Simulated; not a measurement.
`COB(S)Br` and `COB(N)S` differ in one atom or group.

PBE0-D4/def2-TZVP geometries, multiplicity 1. Each molecule was computed in one conformer, which needn't be the lowest.

Scalar relativity is left out up to krypton.

```
                               property  `COB(S)Br`
    HOMO energy (B3LYP/def2-TZVPP) / eV       -7.68
  HOMO–LUMO gap (B3LYP/def2-TZVPP) / eV        7.31
     HOMO energy (PBE0/def2-TZVPP) / eV       -7.94
     LUMO energy (PBE0/def2-TZVPP) / eV       -0.19
   HOMO–LUMO gap (PBE0/def2-TZVPP) / eV        7.75
HOMO–LUMO gap (ωB97M-V/def2-TZVPP) / eV       11.96
```

**Question.** What does the change do to each property? (Estimate.)

**Answer.** The program gave:
```csv
property,`COB(N)S`,shift
HOMO energy (B3LYP/def2-TZVPP) / eV,-6.82,0.86
HOMO–LUMO gap (B3LYP/def2-TZVPP) / eV,7.15,-0.16
HOMO energy (PBE0/def2-TZVPP) / eV,-7.07,0.87
LUMO energy (PBE0/def2-TZVPP) / eV,0.64,0.83
HOMO–LUMO gap (PBE0/def2-TZVPP) / eV,7.72,-0.03
HOMO–LUMO gap (ωB97M-V/def2-TZVPP) / eV,11.45,-0.51
```

The zero-point energy changes by 68.0 kJ/mol with +6 modes.

B3LYP here is the variant with VWN-RPA as its local correlation; programs differ in this.

Spin–orbit coupling is left out; it splits and shifts lone-pair levels of the heavy atoms by tenths of an eV.

Positive LUMOs are unbound, so they and the gaps depend on the basis.

Wall times of runs on species here (9 to 11 atoms): PBE0-D4/def2-TZVPP single point (2 runs), 2.9 to 3.6 s each; B97M-V/def2-TZVPP single point (2 runs), 8.5 to 9.5 s each; PBE0-D4/def2-TZVP relaxation (2 runs), 39 to 54 s each; PBE0-D4/def2-TZVP vibrational analysis (2 runs), 2.3 to 3 min each. They ran on 4 threads of Arm Neoverse V1 (where recorded). Some hosts were shared, and the program was a development build.
